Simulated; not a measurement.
Consider the redistribution: `NC[SiH2][SiH2]Cl` + `FB1CN1` → `Cl[SiH2]B1CN1` + `NC[SiH2]F`.

Calculated with an electronic-structure code (gas phase, PBE0-D4/def2-TZVP geometries, no zero-point term in ΔE). CBS: MP2 limit from def2 TZ/QZ plus the TZ coupled-cluster correction, frozen cores. DFT in def2-TZVPP. B3LYP here is the variant with VWN-RPA as its local correlation; programs differ in this. Each species was taken in one conformer, which may not be the lowest.

`NC[SiH2][SiH2]Cl`:

Z-matrix (Å, degrees):
```
C
Si 1 1.887
N 1 1.458 2 110.0
H 1 1.095 2 106.9 3 -118.1
H 1 1.101 2 109.2 3 127.3
Si 2 2.340 1 110.3 3 -173.1
H 2 1.491 1 109.5 3 -54.4
H 2 1.488 1 111.3 3 65.5
H 3 1.013 1 111.1 2 -177.6
H 3 1.012 1 110.8 2 63.5
Cl 6 2.071 2 108.3 1 54.9
H 6 1.485 2 112.8 1 173.8
H 6 1.486 2 112.5 1 -63.2
```

`FB1CN1`:

```xyz
7

F     1.556    1.372    0.851
B     0.674    0.541    0.342
C    -0.759    0.104   -0.022
N     0.514   -0.642   -0.275
H    -1.273    0.485   -0.904
H    -1.433   -0.337    0.712
H     0.721   -1.523   -0.704
```

`Cl[SiH2]B1CN1`:

Z-matrix (Å, degrees):
```
Si
B 1 1.984
Cl 1 2.066 2 108.7
H 1 1.484 2 113.6 3 -119.1
H 1 1.485 2 110.8 3 118.2
N 2 1.343 1 146.6 3 133.6
C 2 1.572 1 154.0 3 -47.4
H 6 1.003 2 156.0 1 -0.3
H 7 1.089 2 120.8 1 78.9
H 7 1.089 2 121.2 1 -77.9
```

`NC[SiH2]F`:

Z-matrix (Å, degrees):
```
C
Si 1 1.870
N 1 1.462 2 105.0
H 1 1.099 2 112.8 3 126.6
H 1 1.094 2 107.8 3 -115.9
F 2 1.606 1 110.6 3 -170.3
H 2 1.482 1 110.9 3 70.1
H 2 1.487 1 109.6 3 -51.9
H 3 1.011 1 111.1 2 73.7
H 3 1.011 1 111.9 2 -166.2
```

**Question.** Is it downhill or uphill in electronic energy at CCSD(T)/CBS, and by how much? (Best estimate.)

**Answer.** The program gave: Downhill: ΔE = -0.29 eV.

**Question.** What do these levels give: LDA (SPW92), PBE-D4, B3LYP-D4, CAM-B3LYP-D4, r2SCANh, RPA@PBE/def2-TZVPP? (Best estimate.)

**Answer.** The calculation gave: LDA (SPW92) -0.08, PBE-D4 -0.10, B3LYP-D4 -0.20, CAM-B3LYP-D4 -0.25, r2SCANh -0.21, RPA@PBE/def2-TZVPP -0.30 eV.

Largest T1 diagnostic among the species: 0.013.

At CCSD(T), def2-SVP lies +0.24 eV from the extrapolated value and def2-TZVPP +0.03 eV. The D4 term adds +0.04 eV with B3LYP and +0.02 eV with PBE0; it sums over pairs of atoms, weighted by their polarisabilities, and B3LYP, whose exchange is more repulsive, gets the larger term. Leaving LDA and LC-ωPBE aside and taking each functional with its dispersion term where it has one, the values, not all of them listed here, spread over 0.18 eV, from B2PLYP to revPBE-D4. LDA lies +0.05 eV from PBE without D4.

Wall-clock times of runs on species here (7 to 13 atoms): revPBE-D4/def2-TZVPP single point (4 runs), 1.4 to 2.5 s each; PBE-D4/def2-TZVPP single point (4 runs), 1.7 to 3.2 s each; CAM-B3LYP-D4/def2-TZVPP single point (4 runs), 2 to 4 s each; CCSD(T)/def2-SVP single point (4 runs), 1.5 to 4.3 s each; PBE0-D4/def2-TZVP relaxation (4 runs), 15 to 45 s each; PBE0-D4/def2-TZVP vibrational analysis (4 runs), 56 s to 2.5 min each. They ran on 2 to 4 threads of various Arm Neoverse and Intel Xeon processors (where recorded). Some hosts were shared, and the program was a development build.
